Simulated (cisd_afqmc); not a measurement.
Input (AFQMC/CISD/cc-pV(D+d)Z; cisd_afqmc is a phaseless AFQMC code with CISD trial states that reads the integrals written by the unnamed code): A basis named .json is the Basis Set Exchange file of that set.

Unnamed-code input:
```python
import cisd_afqmc

open("ham.yaml", "w").write("""\
crystal:
  periodic: [false, false, false]
  atoms:
    - {symbol: N, position_ang: [0.57429102, -0.77186767, -0.38096695]}
    - {symbol: Si, position_ang: [-0.27819321, 0.43070880, 0.24145635]}
    - {symbol: H, position_ang: [1.47026852, -1.21584732, -0.21368763]}
    - {symbol: H, position_ang: [-1.59560069, 0.58899783, -0.49993270]}
basis:
  gaussian:
    orbitals: cc-pV_D+d_Z.json
magnetization: {spin_polarized: true, initial_magnetization: 1}
correlation: {method: ccsd, electrons: outside_noble_gas, hamiltonian_folder: ham}
""")
rep = cisd_afqmc.dft("ham.yaml")
e_ccsd = rep["correlation"]["coupled_cluster"]["energy"]["hartree"]
out = cisd_afqmc.run("ham", e_ccsd, trial="CISD", walkers=2000, populations=1, threads=12, dt=0.005, steps=40, early=24, settle=10, least=100,
    cut=5e-5, rank_cut=2e-4, target=0.0004, seconds=1000, seed=4, memory=62639, gpu=True)
```

Output:

```
WARN dft::render: the results are in doubt because among natural orbitals full CI differs from the method by -0.080 eV
orbitals 41, occupied [6, 5], factors 240 of 480, rank of the doubles 192 of 390
E(HF) = -344.475564
E(CCSD) on the cut factors = -344.749843, shift to the whole factors -0.000009
Energy of the trial state on the determinant = -344.749835
  tau behind 7.2 of longer steps, mean of the populations' last blocks
   2.0  -344.76242
   4.0  -344.76111
   6.0  -344.76206
   8.0  -344.76222
  10.0  -344.76244
  12.0  -344.76262
  14.0  -344.76105
  16.0  -344.76337
  18.0  -344.76277
  20.0  -344.76132
  22.0  -344.76284
blocks 100 (0 outliers left out), error by blocks joined: 1: 0.00016, 2: 0.00019, 4: 0.00021, 8: 0.00023
E(AFQMC/CISD) = -344.76218 +/- 0.00023
```

The determinant is spin-contaminated: <S^2> is 0.83, 0.08 over the pure value.

The run carries these doubts: large difference.
